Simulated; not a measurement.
Relaxation of Sb5 (start arrangement: trigonal bipyramid). Method: B3LYP (VWN5)-D3(BJ)/def2-TZVP with def2 ECPs, unrestricted.

Input:
```yaml
crystal:
  periodic: [false, false, false]
  atoms:
    - { symbol: Sb, position_ang: [1.6594, 0.0, 0.0] }
    - { symbol: Sb, position_ang: [-0.8297, 1.4371, 0.0] }
    - { symbol: Sb, position_ang: [-0.8297, -1.4371, 0.0] }
    - { symbol: Sb, position_ang: [0.0, 0.0, 2.3568] }
    - { symbol: Sb, position_ang: [0.0, 0.0, -2.3568] }
basis:
  gaussian: { orbitals: def2-TZVP }
hamiltonian:
  xc: b3lyp5
  dispersion: d3bj
magnetization:
  spin_polarized: true
  initial_magnetization: 1
relax:
  f_tol: 0.004
  max_steps: 150
  escape_saddle: false
```

Output:

```
[...]
mean field evaluation 2: about -32687.7473 eV, gradient 2.3e1 eV
mean field evaluation 4: about -32689.6119 eV, gradient 1.8e0 eV
mean field evaluation 8: about -32690.3024 eV, gradient 5.4e-1 eV
mean field evaluation 16: about -32690.3030 eV, gradient 2.1e-3 eV
mean field evaluation 32: about -32690.3030 eV, gradient 7.7e-6 eV
mean field evaluation 64: about -32689.6184 eV, gradient 7.4e-1 eV
mean field evaluation 96: about -32689.7263 eV, gradient 3.5e0 eV
mean field -32690.30321242 eV, -1201.3464847732 hartree, gradient 2.2e-6 eV, S^2 0.763492; 9 other end points of the search recorded, 0 dependent functions left out
the calculation of the forces begins
reference -32690.30343783 eV, -1201.3464930567 hartree; 58, 57 occupied and 192, 193 virtual orbitals, 2180 factors
relax step   1: F+E_penalty+E_count = -32691.34640587 eV  Δ(F+E_penalty+E_count) = +0.000e0 eV  max|allowed force component| = 1.344e0 eV/Å  Δτ_max = 0.0000 Å  (442 SCF iters, accepted)
these checks for a lower state are left out or cut short: starts, cluster_reference, orbital_swaps, neighbouring_geometries, increment
integrals: 0.30 GiB planned
2180 factors; their error is unknown
mean field: 3.56 GiB planned
mean field -32690.51795362 eV, -1201.3543763665 hartree, gradient 1.3e-5 eV, S^2 0.778214; 1 other end points of the search recorded, 0 dependent functions left out
the calculation of the forces begins
reference -32690.51818262 eV, -1201.3543847821 hartree; 58, 57 occupied and 192, 193 virtual orbitals, 2180 factors
relax step   2: F+E_penalty+E_count = -32691.54048506 eV  Δ(F+E_penalty+E_count) = -1.941e-1 eV  max|allowed force component| = 1.062e0 eV/Å  Δτ_max = 0.1958 Å  (82 SCF iters, accepted)
these checks for a lower state are left out or cut short: starts, cluster_reference, orbital_swaps, neighbouring_geometries, increment
integrals: 0.30 GiB planned
2180 factors; their error is unknown
mean field: 3.57 GiB planned
mean field evaluation 128: about -32690.8614 eV, gradient 1.3e-4 eV
mean field -32690.86141306 eV, -1201.3669982684 hartree, gradient 1.7e-5 eV, S^2 0.777714; 0 other end points of the search recorded, 0 dependent functions left out
the calculation of the forces begins
reference -32690.86163901 eV, -1201.3670065718 hartree; 58, 57 occupied and 192, 193 virtual orbitals, 2180 factors
relax step   3: F+E_penalty+E_count = -32691.88965101 eV  Δ(F+E_penalty+E_count) = -3.492e-1 eV  max|allowed force component| = 7.805e-1 eV/Å  Δτ_max = 0.1566 Å  (59 SCF iters, accepted)
these checks for a lower state are left out or cut short: starts, cluster_reference, orbital_swaps, neighbouring_geometries, increment
integrals: 0.30 GiB planned
2180 factors; their error is unknown
mean field: 3.52 GiB planned
mean field -32691.21395809 eV, -1201.3799540590 hartree, gradient 1.9e-5 eV, S^2 0.773179; 0 other end points of the search recorded, 0 dependent functions left out
the calculation of the forces begins
reference -32691.21418216 eV, -1201.3799622934 hartree; 58, 57 occupied and 192, 193 virtual orbitals, 2180 factors
relax step   4: F+E_penalty+E_count = -32692.24840396 eV  Δ(F+E_penalty+E_count) = -3.588e-1 eV  max|allowed force component| = 5.279e-1 eV/Å  Δτ_max = 0.1952 Å  (57 SCF iters, accepted)
these checks for a lower state are left out or cut short: starts, cluster_reference, orbital_swaps, neighbouring_geometries, increment
integrals: 0.30 GiB planned
2180 factors; their error is unknown
mean field: 3.57 GiB planned
mean field -32691.38910170 eV, -1201.3863904681 hartree, gradient 1.1e-5 eV, S^2 0.771228; 0 other end points of the search recorded, 0 dependent functions left out
the calculation of the forces begins
reference -32691.38932517 eV, -1201.3863986803 hartree; 58, 57 occupied and 192, 193 virtual orbitals, 2180 factors
relax step   5: F+E_penalty+E_count = -32692.42872527 eV  Δ(F+E_penalty+E_count) = -1.803e-1 eV  max|allowed force component| = 1.890e-1 eV/Å  Δτ_max = 0.2000 Å  (54 SCF iters, accepted)
these checks for a lower state are left out or cut short: starts, cluster_reference, orbital_swaps, neighbouring_geometries, increment
integrals: 0.30 GiB planned
2180 factors; their error is unknown
mean field: 3.57 GiB planned
mean field evaluation 160: about -32691.4087 eV, gradient 1.2e-5 eV
mean field -32691.40871942 eV, -1201.3871114059 hartree, gradient 1.6e-5 eV, S^2 0.769237; 0 other end points of the search recorded, 0 dependent functions left out
the calculation of the forces begins
reference -32691.40894232 eV, -1201.3871195972 hartree; 58, 57 occupied and 192, 193 virtual orbitals, 2180 factors
relax step   6: F+E_penalty+E_count = -32692.44721910 eV  Δ(F+E_penalty+E_count) = -1.849e-2 eV  max|allowed force component| = 1.929e-1 eV/Å  Δτ_max = 0.0896 Å  (54 SCF iters, accepted)
these checks for a lower state are left out or cut short: starts, cluster_reference, orbital_swaps, neighbouring_geometries, increment
integrals: 0.30 GiB planned
2180 factors; their error is unknown
mean field: 3.57 GiB planned
mean field -32691.40148744 eV, -1201.3868456355 hartree, gradient 1.2e-5 eV, S^2 0.769837; 0 other end points of the search recorded, 0 dependent functions left out
the calculation of the forces begins
reference -32691.40171035 eV, -1201.3868538273 hartree; 58, 57 occupied and 192, 193 virtual orbitals, 2180 factors
relax step   7: F+E_penalty+E_count = -32692.44119564 eV  Δ(F+E_penalty+E_count) = +6.023e-3 eV  max|allowed force component| = 1.093e-1 eV/Å  Δτ_max = 0.0706 Å  (50 SCF iters, rejected (line search))
these checks for a lower state are left out or cut short: starts, cluster_reference, orbital_swaps, neighbouring_geometries, increment
integrals: 0.30 GiB planned
2180 factors; their error is unknown
mean field: 3.57 GiB planned
mean field -32691.40956025 eV, -1201.3871423060 hartree, gradient 1.0e-5 eV, S^2 0.770026; 0 other end points of the search recorded, 0 dependent functions left out
the calculation of the forces begins
reference -32691.40978315 eV, -1201.3871504974 hartree; 58, 57 occupied and 192, 193 virtual orbitals, 2180 factors
relax step   8: F+E_penalty+E_count = -32692.44945427 eV  Δ(F+E_penalty+E_count) = -2.235e-3 eV  max|allowed force component| = 6.284e-2 eV/Å  Δτ_max = 0.0227 Å  (50 SCF iters, accepted)
these checks for a lower state are left out or cut short: starts, cluster_reference, orbital_swaps, neighbouring_geometries, increment
integrals: 0.30 GiB planned
2180 factors; their error is unknown
mean field: 3.57 GiB planned
mean field evaluation 192: about -32691.4110 eV, gradient 2.3e-5 eV
mean field -32691.41097448 eV, -1201.3871942780 hartree, gradient 2.3e-5 eV, S^2 0.769849; 0 other end points of the search recorded, 0 dependent functions left out
the calculation of the forces begins
reference -32691.41119741 eV, -1201.3872024703 hartree; 58, 57 occupied and 192, 193 virtual orbitals, 2180 factors
relax step   9: F+E_penalty+E_count = -32692.45024065 eV  Δ(F+E_penalty+E_count) = -7.864e-4 eV  max|allowed force component| = 1.329e-2 eV/Å  Δτ_max = 0.0102 Å  (51 SCF iters, accepted)
these checks for a lower state are left out or cut short: starts, cluster_reference, orbital_swaps, neighbouring_geometries, increment
integrals: 0.30 GiB planned
2180 factors; their error is unknown
mean field: 3.57 GiB planned
mean field -32691.41118705 eV, -1201.3872020899 hartree, gradient 3.2e-5 eV, S^2 0.769908; 0 other end points of the search recorded, 0 dependent functions left out
the calculation of the forces begins
reference -32691.41141000 eV, -1201.3872102830 hartree; 58, 57 occupied and 192, 193 virtual orbitals, 2180 factors
relax step  10: F+E_penalty+E_count = -32692.45026447 eV  Δ(F+E_penalty+E_count) = -2.382e-5 eV  max|allowed force component| = 4.797e-4 eV/Å  Δτ_max = 0.0015 Å  (51 SCF iters, accepted)
integrals: 0.30 GiB planned
2180 factors; their error is unknown
mean field: 3.57 GiB planned
mean field evaluation 224: about -32690.7344 eV, gradient 1.9e-1 eV
mean field evaluation 256: about -32690.6949 eV, gradient 5.7e-6 eV
mean field -32691.41118705 eV, -1201.3872020899 hartree, gradient 1.7e-5 eV, S^2 0.769908; 11 other end points of the search recorded, 0 dependent functions left out
the calculation of the forces begins
reference -32691.41141000 eV, -1201.3872102830 hartree; 58, 57 occupied and 192, 193 virtual orbitals, 2180 factors
Total energy: -32692.45048742 eV, -1201.4253956737 hartree
Atom 0 at     1.700848     0.000000    -0.000000 Å, force     0.000480    -0.000000     0.000000 eV/Å
Atom 1 at    -0.425172     2.040429     0.000000 Å, force    -0.000168     0.000245     0.000000 eV/Å
Atom 2 at    -0.425172    -2.040429    -0.000000 Å, force    -0.000168    -0.000245    -0.000000 eV/Å
Atom 3 at    -0.425252     0.000000     2.040501 Å, force    -0.000072     0.000000     0.000138 eV/Å
Atom 4 at    -0.425252    -0.000000    -2.040501 Å, force    -0.000072     0.000000    -0.000138 eV/Å
Dipole moment:     0.060319    -0.000000     0.000000 e Å
```

Vibrations at the relaxed geometry, end of the output:

```
integrals: 0.30 GiB planned
2180 factors; their error is unknown
mean field: 3.57 GiB planned
mean field -32691.41106430 eV, -1201.3871975786 hartree, gradient 1.6e-6 eV, S^2 0.769885; 0 other end points of the search recorded, 0 dependent functions left out
the calculation of the forces begins
reference -32691.41128723 eV, -1201.3872057713 hartree; 58, 57 occupied and 192, 193 virtual orbitals, 2180 factors
Total energy: -32692.45048742 eV, -1201.4253956737 hartree
Atom 0 at     1.700848     0.000000     0.000000 Å, force     0.000479     0.000000     0.000000 eV/Å
Atom 1 at    -0.425172     2.040429     0.000000 Å, force    -0.000168     0.000246     0.000000 eV/Å
Atom 2 at    -0.425172    -2.040429     0.000000 Å, force    -0.000168    -0.000246     0.000000 eV/Å
Atom 3 at    -0.425252     0.000000     2.040501 Å, force    -0.000072    -0.000000     0.000139 eV/Å
Atom 4 at    -0.425252     0.000000    -2.040501 Å, force    -0.000072     0.000000    -0.000139 eV/Å
Dipole moment:     0.060317     0.000000     0.000000 e Å
Vibrations: 45.42 45.62 54.72 66.91 149.41 164.28 164.28 175.49 201.84 cm⁻¹, zero-point energy 0.066205 eV
```

Outcome: the atoms rearrange to a network that is three-dimensional, 8 bonds (4 Sb with 3 neighbours, 1 Sb with 4 neighbours), SMILES [Sb]12[Sb]3[Sb]4[Sb]1[Sb]234; minimum. Spin–orbit coupling is left out, which matters for heavy atoms. The multiplicity was held at 2; other spin states were not compared, and one may lie lower. <S²> = 0.77. Bonds are judged by distance (1.2 times the sum of covalent radii, 1.32 for bridging hydrogen, 1.5 where pieces are held stiffly; atoms across a flat four-ring of two O, N, S or halogen bridges, and doubly bridged s-block atoms, are not joined).
